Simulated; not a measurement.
The numbers below are computed, except where a source is named.
All-electron atom: Am0.3+ in [Xe] 4f14 5d10 5f7 6s1.7 6p6 7s2 (fractional occupations, a model configuration). Code: a radial shooting solver on a logarithmic mesh with Libxc functionals. Model: scalar-relativistic Kohn-Sham, r2SCAN, spin-unpolarised, spherical densities, finite nucleus; meta-GGA in the generalised Kohn-Sham scheme; Fermi nuclear charge, rms radius 5.9048 fm.

Normalised radial functions P(r) = r R(r), r in bohr:

r	5s	5p	5f
0.002621	0.2693	0.0281	0.0000
0.003076	0.2841	0.0360	0.0000
0.003609	0.2959	0.0459	0.0000
0.004236	0.3033	0.0585	0.0000
0.004971	0.3044	0.0741	0.0000
0.005833	0.2974	0.0934	0.0000
0.006845	0.2799	0.1171	0.0000
0.008033	0.2496	0.1455	0.0001
0.009427	0.2044	0.1790	0.0001
0.01106	0.1428	0.2175	0.0002
0.01298	0.0644	0.2604	0.0004
0.01523	-0.0295	0.3058	0.0007
0.01788	-0.1348	0.3507	0.0012
0.02098	-0.2437	0.3901	0.0021
0.02462	-0.3444	0.4170	0.0035
0.02889	-0.4207	0.4226	0.0060
0.0339	-0.4538	0.3965	0.0101
0.03979	-0.4249	0.3288	0.0166
0.04669	-0.3202	0.2130	0.0269
0.05479	-0.1388	0.0501	0.0427
0.0643	0.1012	-0.1471	0.0659
0.07546	0.3566	-0.3498	0.0990
0.08855	0.5617	-0.5134	0.1439
0.1039	0.6409	-0.5844	0.2012
0.1219	0.5350	-0.5157	0.2692
0.1431	0.2325	-0.2885	0.3425
0.1679	-0.2036	0.0661	0.4106
0.1971	-0.6365	0.4585	0.4584
0.2313	-0.8920	0.7562	0.4680
0.2714	-0.8296	0.8279	0.4217
0.3185	-0.4174	0.6025	0.3081
0.3737	0.2347	0.1133	0.1279
0.4386	0.9129	-0.5035	-0.1040
0.5147	1.3947	-1.0589	-0.3593
0.604	1.5471	-1.3875	-0.6001
0.7088	1.3794	-1.4191	-0.7891
0.8318	1.0186	-1.2004	-0.9007
0.9761	0.6286	-0.8576	-0.9290
1.145	0.3235	-0.5201	-0.8848
1.344	0.1378	-0.2673	-0.7887
1.577	0.0479	-0.1155	-0.6638
1.851	0.0133	-0.0413	-0.5304
2.172	0.0029	-0.0119	-0.4037
2.549	0.0005	-0.0027	-0.2937
2.992	0.0001	-0.0005	-0.2044
3.511	0.0000	-0.0001	-0.1362
4.12	0.0000	0.0000	-0.0874
4.835	0.0000	0.0000	-0.0532
5.673	0.0000	0.0000	-0.0301
6.658	0.0000	0.0000	-0.0155
7.813	0.0000	0.0000	-0.0071
9.169	0.0000	0.0000	-0.0029
10.76	0.0000	0.0000	-0.0010
12.63	0.0000	0.0000	-0.0003

5s: eigenvalue -360.62 eV, 4 radial nodes at r = 0.0145, 0.0603, 0.156, 0.354 bohr, <r> = 0.628 bohr, 90 % of the charge inside 0.885 bohr. 5p: eigenvalue -240.40 eV, 3 radial nodes at r = 0.0572, 0.163, 0.385 bohr, <r> = 0.708 bohr, 90 % of the charge inside 1.01 bohr. 5f: eigenvalue -5.461 eV, 1 radial node at r = 0.410 bohr, <r> = 1.33 bohr, 90 % of the charge inside 2.17 bohr.

Cost: the run behind this needed 0.15 s on one thread (processor not recorded).
